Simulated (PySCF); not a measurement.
Species: fac-W(AsH3)3(CO)3, C₃H₉As₃O₃W (singlet state).
Geometry (PBE0-D3(BJ)/def2-SVP, Å), atoms numbered from 1 in this order:
```
atom  x, y, z in Å
W1    -0.3900   -0.3929   -0.3751
As2   -0.6481   -0.0998    2.1880
H3     0.5086   -0.3866    3.1343
H4    -1.6801   -0.9164    2.9398
H5    -1.0167    1.2421    2.8011
C6    -0.1993   -0.6410   -2.3417
O7    -0.0923   -0.7931   -3.4822
As8    2.1783   -0.6485   -0.1219
H9     2.8218   -0.9310    1.2268
H10    3.1239    0.4792   -0.5082
H11    2.9037   -1.7387   -0.8838
C12   -2.3611   -0.2063   -0.5903
O13   -3.5049   -0.1044   -0.7193
As14  -0.1406    2.1703   -0.6789
H15   -0.9451    2.8819   -1.7472
H16    1.1967    2.8047   -1.0281
H17   -0.4756    3.1351    0.4485
C18   -0.6058   -2.3597   -0.1515
O19   -0.7360   -3.5011   -0.0258
```

Computed at PBE0/pcSseg-1 (def2-TZVP on W) (PySCF, non-relativistic but for the core potentials past Kr), with Q(75As) = 0.314 b, Q(17O) = −0.0256 b: As2, 75As (I = 3/2): χzz = -149.0 MHz, η = 0.063; O7, 17O (I = 5/2): χzz = 0.331 MHz, η = 0.125.

Problem. Where would the pure quadrupole (NQR) lines of 75As at As2 fall for the rigid, isolated species?

Solution. From ν = (|χ|/2)√(1 + η²/3): ν = 74.53 MHz (arsenic bonded to W and 3 H).

Problem. Where would the pure quadrupole (NQR) lines of 17O at O7 fall for the rigid, isolated species?

Solution. From the eigenvalues of H = χ/[4I(2I − 1)] × [3Iz² − I(I + 1) + η(Ix² − Iy²)], steps between neighbouring levels, labelled as for η = 0: ±1/2↔±3/2 0.050 MHz, ±3/2↔±5/2 0.099 MHz (oxygen bonded to C).

In a crystal, neighbours and librations shift these lines. Atoms past krypton carry effective core potentials; spin–orbit coupling is left out. The calculation is non-relativistic apart from the core potentials, for arsenic too. With so small a basis the couplings can be 20 % off.

The run behind these numbers computed NMR shieldings as well. Hardware: 2 threads, AMD EPYC 9R45 (x86_64), shared host with 96 logical CPUs at a one-minute load of 98. Cost: 69 s wall, 2.7 min CPU (with the writing of density and orbital grids), 2.9 GiB resident at most.
